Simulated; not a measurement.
Program: an electronic-structure code.

The input (input.yaml):

```yaml
crystal:
  periodic: [false, false, false]
  atoms:
    - { symbol: C, position_ang: [0.47368, -2.3329, -0.515969] }
    - { symbol: C, position_ang: [1.269287, -1.00889, -0.53614] }
    - { symbol: Si, position_ang: [0.562088, 0.279658, 0.63561] }
    - { symbol: O, position_ang: [1.396775, 1.759546, 0.578358] }
    - { symbol: C, position_ang: [-1.198589, 0.776321, 0.122892] }
    - { symbol: "N", position_ang: [-1.193793, 2.290235, 0.235352] }
    - { symbol: H, position_ang: [0.462114, -2.771826, 0.490782] }
    - { symbol: H, position_ang: [0.914883, -3.072146, -1.198221] }
    - { symbol: H, position_ang: [-0.568577, -2.175123, -0.824597] }
    - { symbol: H, position_ang: [1.284689, -0.614838, -1.560338] }
    - { symbol: H, position_ang: [2.312976, -1.215909, -0.266303] }
    - { symbol: H, position_ang: [0.552218, -0.300074, 1.966401] }
    - { symbol: H, position_ang: [0.594064, 2.367055, 0.351798] }
    - { symbol: H, position_ang: [-1.373525, 0.523464, -0.931896] }
    - { symbol: H, position_ang: [-2.00397, 0.309806, 0.71182] }
    - { symbol: H, position_ang: [-1.935398, 2.664134, -0.410838] }
    - { symbol: H, position_ang: [-1.567921, 2.521186, 1.191389] }
basis:
  gaussian: { orbitals: STO-3G }
hamiltonian:
  xc: pbe0
  dispersion: d4
neb:
  order_check: false
  images: 5
  f_tol: 0.05
  max_iterations: 8
  initial_path: linear
  final_atoms:
    - { symbol: C, position_ang: [0.37302454, -2.14048299, -0.93018614] }
    - { symbol: C, position_ang: [1.04698693, -0.86777853, -0.36731185] }
    - { symbol: Si, position_ang: [0.34686537, -0.36893063, 1.36752212] }
    - { symbol: O, position_ang: [1.16294791, 1.32433324, 1.20741316] }
    - { symbol: C, position_ang: [-1.27256189, 0.48782644, 0.6140657] }
    - { symbol: "N", position_ang: [-0.80470108, 1.76424553, -0.08512504] }
    - { symbol: H, position_ang: [0.4936787, -2.98581319, -0.23899888] }
    - { symbol: H, position_ang: [0.79847248, -2.44316867, -1.89810238] }
    - { symbol: H, position_ang: [-0.70580073, -1.99319197, -1.07933737] }
    - { symbol: H, position_ang: [0.96378115, -0.07346893, -1.12434045] }
    - { symbol: H, position_ang: [2.12227252, -1.07612722, -0.27793279] }
    - { symbol: H, position_ang: [1.06997571, 1.77335521, 2.10729494] }
    - { symbol: H, position_ang: [0.37547505, 1.80797117, 0.57688053] }
    - { symbol: H, position_ang: [-1.85253864, -0.12832321, -0.08959713] }
    - { symbol: H, position_ang: [-1.96824592, 0.82043703, 1.39989159] }
    - { symbol: H, position_ang: [-0.6509916, 1.56658844, -1.10141826] }
    - { symbol: H, position_ang: [-1.51763951, 2.53222726, -0.04061775] }
  spring: -5.0
```

Command:

```bash
$ dft run input.yaml --threads 1 --pin off --max-ram 2048MiB --backend cpu --events-out ev --progress --plain --runs-dir out
```

Question: What happens when this is run?

Answer: The input was rejected before any iteration.

```
Error: invalid value for `neb.spring`: must be finite and > 0; got -5 eV/Å²
```

Cost: the PBE0-D4/STO-3G path search behind this (17 atoms in its input) lasted 0.03 s of wall time on one thread of Intel Xeon Platinum 8375C (Ice Lake). The host was shared, so the time is rough. The program was a development build.
